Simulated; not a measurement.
Reaction (atomization): `O[SiH]1C[CH2][Zn]1` → 2 C• + 6 H• + O• + Si• + Zn (atom)

Isolated molecules relaxed with PBE0-D4/def2-TZVP; ΔE leaves out vibrations. CCSD(T)/CBS is the MP2 limit (def2-TZVPP, def2-QZVPP) plus CCSD(T) − MP2 in def2-TZVPP, frozen cores. This one scheme is used for every species, atoms too. For atomizations the MP2-based limit and the directly extrapolated one differ by several kJ/mol either way, and by 10 to 25 for some Ge, Se and Sn compounds, so smaller differences from it don't rank the levels. DFT in def2-TZVPP. B3LYP here is the variant with VWN-RPA as its local correlation; programs differ in this. HSE06 is defined as in plane-wave codes. No spin–orbit coupling; open shells (•) take unrestricted orbitals. Spin–orbit coupling would lower the free atoms: a little for C, O, Si. Bonds to Zn are less sure, by a few kJ/mol each and by 10 to 20 or more in all where they break to atoms, as the def2 sets lack core-valence functions. Scalar relativity is left out up to krypton. Each species was taken in one conformer, which may not be the lowest.

CCSD(T)/CBS gives +3745.2 kJ/mol.

Question: Another level gave +3737.2 kJ/mol. Which?
A. r2SCAN0/def2-TZVPP
B. HSE06/def2-TZVPP
C. B3LYP/def2-TZVPP
D. CCSD/def2-TZVPP

Answer: B. HSE06 3737.2, CCSD/def2-TZVPP 3577.4, r2SCAN0 3704.9, B3LYP 3681.2 kJ/mol.

Largest T1 diagnostic among the species: 0.017.

In def2-TZVPP, CCSD(T) changes the Hartree–Fock value by +983.5 kJ/mol (the triples alone add +65.8 kJ/mol) and MP2 changes it by +1056.7 kJ/mol; breaking electron pairs costs correlation energy, which Hartree–Fock lacks. From PBE to PBE0 (25 % exact exchange), in def2-TZVPP and without D4, ΔE moves by −62.8 kJ/mol: exact exchange takes away binding that semilocal exchange gives to molecules. Leaving LDA and LC-ωPBE aside and taking each functional with its dispersion term where it has one, the values, not all of them listed here, spread over 208.0 kJ/mol, from BHLYP-D4 to PBE-D4. LDA lies +525.3 kJ/mol from PBE without D4, its usual overbinding.

Wall-clock times of runs on species here (11 atoms): PBE-D4/def2-TZVPP single point, 3 s; LC-wPBE/def2-TZVPP single point, 3.9 s; PBE0-D4/def2-TZVPP single point, 4.2 s; BHLYP-D4/def2-TZVPP single point, 4.9 s; PBE0-D4/def2-TZVP relaxation, 2.1 min; PBE0-D4/def2-TZVP vibrational analysis, 3.3 min. They ran on 4 threads of AMD EPYC 7B13. The hosts were shared, so the times are rough. The program was a development build.
